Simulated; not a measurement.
Reactions of CH$_{7}$ClO$_{3}$Si$_{2}$ (`C[SiH](O)O[SiH](O)Cl`).

Isolated molecules relaxed with PBE0-D4/def2-TZVP; ΔE leaves out vibrations. CCSD(T)/CBS adds triple-zeta CCSD(T) − MP2 to the extrapolated MP2 energy (def2 sets, frozen cores). This one scheme is used for every species. DFT in def2-TZVPP. def2 core potentials past Kr. For Sn outer-core shells are correlated without core-valence functions, which leaves a few kJ/mol of doubt a bond. Each species was taken in one conformer, which may not be the lowest.

```tsv
reaction	CCSD(T)/CBS(def2) (kJ/mol)
`C[Si@@H](O)O[Si@H](O)Cl` + `O[SiH](O)S` → `O[SiH](O)S[SiH](O)Cl` + `C[SiH](O)O`	?
`C[Si@@H](O)O[Si@H](O)Cl` + `CCl` → `O[SiH](Cl)Cl` + `CO[SiH](C)O`	68
`C[Si@@H](O)O[Si@H](O)Cl` + `Cl[SiH2][SnH3]` → `C[SiH](O)[SnH3]` + `O[SiH](Cl)O[SiH2]Cl`	24
`C[Si@@H](O)O[Si@H](O)Cl` + `CO[SiH3]` → `CO[SiH](O)Cl` + `C[SiH](O)O[SiH3]`	4
`C[Si@@H](O)O[Si@H](O)Cl` + `N[SiH](O)F` → `O[Si@H](F)N[Si@H](O)Cl` + `C[SiH](O)O`	55
`C[Si@@H](O)O[Si@H](O)Cl` + `O[SiH2]C(O)[SiH3]` → `C[SiH](O)O[SiH](O)O` + `OC([SiH3])[SiH2]Cl`	-16
`C[Si@@H](O)O[Si@H](O)Cl` → `C[SiH](O)O` + `O[Si]Cl`	?
`C[Si@@H](O)O[Si@H](O)Cl` → `O[SiH](O)C[SiH](O)Cl`	100
`C[Si@@H](O)O[Si@H](O)Cl` + `O[SiH](O)O[Si](O)(F)F` → `C[SiH](O)O[SiH](O)O` + `O[SiH](Cl)O[Si](O)(F)F`	4
`C[Si@@H](O)O[Si@H](O)Cl` + `C=C` → `C=C[Si@@H](O)O[Si@@H](C)O` + HCl	?
```

(1) Fill in the missing values. (Best estimate.)

Largest T1 diagnostic: 0.014, for `O[Si]Cl`.

Answers

(1) The program gave: `C[Si@@H](O)O[Si@H](O)Cl` + `O[SiH](O)S` → `O[SiH](O)S[SiH](O)Cl` + `C[SiH](O)O`: +62.7 kJ/mol; `C[Si@@H](O)O[Si@H](O)Cl` → `C[SiH](O)O` + `O[Si]Cl`: +274.7 kJ/mol; `C[Si@@H](O)O[Si@H](O)Cl` + `C=C` → `C=C[Si@@H](O)O[Si@@H](C)O` + HCl: +108.2 kJ/mol.

Wall-clock times of runs on species here (2 to 18 atoms): PBE0-D4/def2-TZVPP single point (25 runs), 0.2 to 13 s each on 2 to 4 threads, plus one NVIDIA H100 GPU for 10 of the runs; PBE0-D4/def2-TZVP vibrational analysis (11 runs), 1.5 s to 3.6 min each on 2 to 4 threads, plus one NVIDIA H100 GPU for one of the runs. They ran on AMD EPYC 7R13 or Arm Neoverse V1 (where recorded). Some hosts and some GPUs were shared, and the program was a development build.
